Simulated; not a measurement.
An input meant for C₄H₁₁AlO⁺, that is AlMe2(OEt) with one electron fewer (charge 1, doublet; with a point charge).

```yaml
crystal:
  periodic: [false, false, false]
  atoms:
    - {symbol: Al, position_ang: [0.326299, 0.560652, 0.175500]}
    - {symbol: C, position_ang: [1.697690, 0.439212, 0.442070]}
    - {symbol: H, position_ang: [2.152234, 0.619622, -0.101039]}
    - {symbol: H, position_ang: [1.588963, -0.198644, 0.774044]}
    - {symbol: H, position_ang: [1.928032, 0.870416, 1.053900]}
    - {symbol: C, position_ang: [-0.378206, 1.745504, 0.425986]}
    - {symbol: H, position_ang: [-0.012056, 1.924224, 0.959124]}
    - {symbol: H, position_ang: [-1.035810, 1.539774, 0.726006]}
    - {symbol: H, position_ang: [-0.588901, 2.133287, -0.118321]}
    - {symbol: O, position_ang: [-0.108355, -0.206006, -0.389816]}
    - {symbol: C, position_ang: [-0.556800, -0.939806, -0.920796]}
    - {symbol: C, position_ang: [-0.958070, -1.417810, -0.207158]}
    - {symbol: H, position_ang: [-0.964459, -0.573241, -1.375052]}
    - {symbol: H, position_ang: [-0.048072, -1.289666, -1.192771]}
    - {symbol: H, position_ang: [-1.113086, -1.914688, -0.531255]}
    - {symbol: H, position_ang: [-0.400166, -1.670814, 0.172862]}
    - {symbol: H, position_ang: [-1.482115, -1.325009, 0.218783]}
basis:
  gaussian: {orbitals: "6-31++G**", point_charges: [{charge: -1.00, position_ang: [7.266, -0.737, 0.191]}]}
total_charge: 1
magnetization: {spin_polarized: true, initial_magnetization: 1}
hamiltonian: {xc: {name: RPBE}, dispersion: d4}
accuracy: high
output: {forces: true}
```

```sh
$ dft run in.yaml --threads 4 --pin off --events-out ev --progress --plain --max-ram 4787MiB
```

Output, abridged:

```
Functional definition: RPBE
  name "RPBE"
  cite "Hammer, Hansen & Nørskov, Phys. Rev. B 59, 7413 (1999) doi:10.1103/PhysRevB.59.7413"
  cite "Perdew, Burke & Ernzerhof, Phys. Rev. Lett. 77, 3865 (1996) doi:10.1103/PhysRevLett.77.3865"
  parameter kappa = 0.804
  parameter beta = 0.06672455060314922
  exchange = rpbe_x(kappa = kappa, mu = beta*pi^2/3)
  correlation = pbe_c(beta = beta)
3669 factors; integrals over basis functions are off by at most 3.6e-9 eV
mean field evaluation 1: about -12760.6347 eV, gradient 1.4e2 eV
mean field evaluation 2: about -12412.7781 eV, gradient 2.8e2 eV
mean field evaluation 4: about -12822.4599 eV, gradient 4.8e1 eV
mean field evaluation 8: about -12832.5991 eV, gradient 4.7e0 eV
mean field evaluation 16: about -12832.7410 eV, gradient 4.6e-3 eV
mean field evaluation 32: about -12832.6388 eV, gradient 1.0e0 eV
mean field -12832.74102124 eV, -471.5945341863 hartree, gradient 4.6e-8 eV, S^2 0.752340; 4 other end points of the search recorded, 0 dependent functions left out
the calculation of the forces begins
reference -12832.74103305 eV, -471.5945346202 hartree; 28, 27 occupied and 156, 157 virtual orbitals, 3669 factors
Total energy: -12834.24791104 eV, -471.6499113651 hartree
Atom 0 at     0.326299     0.560652     0.175500 Å, force    40.601510    73.045825    56.868497 eV/Å
Atom 1 at     1.697690     0.439212     0.442070 Å, force     0.928375     9.323737    -0.994104 eV/Å
Atom 2 at     2.152234     0.619622    -0.101039 Å, force    24.092482     7.925151   -29.426537 eV/Å
Atom 3 at     1.588963    -0.198644     0.774044 Å, force    -4.008892   -35.910760    16.243750 eV/Å
Atom 4 at     1.928032     0.870416     1.053900 Å, force     8.141778    15.955491    21.118109 eV/Å
Atom 5 at    -0.378206     1.745504     0.425986 Å, force    -3.563576    -9.715692   -14.213138 eV/Å
Atom 6 at    -0.012056     1.924224     0.959124 Å, force    31.022732    17.736383    43.559157 eV/Å
Atom 7 at    -1.035810     1.539774     0.726006 Å, force   -29.599427    -9.811096    13.235077 eV/Å
Atom 8 at    -0.588901     2.133287    -0.118321 Å, force   -12.332266    27.031288   -36.186354 eV/Å
Atom 9 at    -0.108355    -0.206006    -0.389816 Å, force   -21.361578   -41.344431   -43.979054 eV/Å
Atom 10 at    -0.556800    -0.939806    -0.920796 Å, force    -1.507321    19.741830   -34.311073 eV/Å
Atom 11 at    -0.958070    -1.417810    -0.207158 Å, force   -12.137122     9.118184    47.413619 eV/Å
Atom 12 at    -0.964459    -0.573241    -1.375052 Å, force   -25.613717    19.501787   -30.681513 eV/Å
Atom 13 at    -0.048072    -1.289666    -1.192771 Å, force    39.825125   -29.207662   -26.134683 eV/Å
Atom 14 at    -1.113086    -1.914688    -0.531255 Å, force   -23.208374   -67.400607   -37.835665 eV/Å
Atom 15 at    -0.400166    -1.670814     0.172862 Å, force    29.371707   -15.549110    23.378686 eV/Å
Atom 16 at    -1.482115    -1.325009     0.218783 Å, force   -40.363098     9.511075    31.941161 eV/Å
Dipole moment:     0.254655     0.181288     0.228435 e Å
```

(1) What is wrong with this run?

Answers

(1) The geometry is squeezed to about two thirds of its size. Self-consistency was reached. The result belongs to that input, not to the species as meant.

Run time: the run behind this (17 atoms in its input) needed 24 s of wall time on 4 threads of Arm Neoverse V2. The host was shared, so the time is rough. The program was a development build.
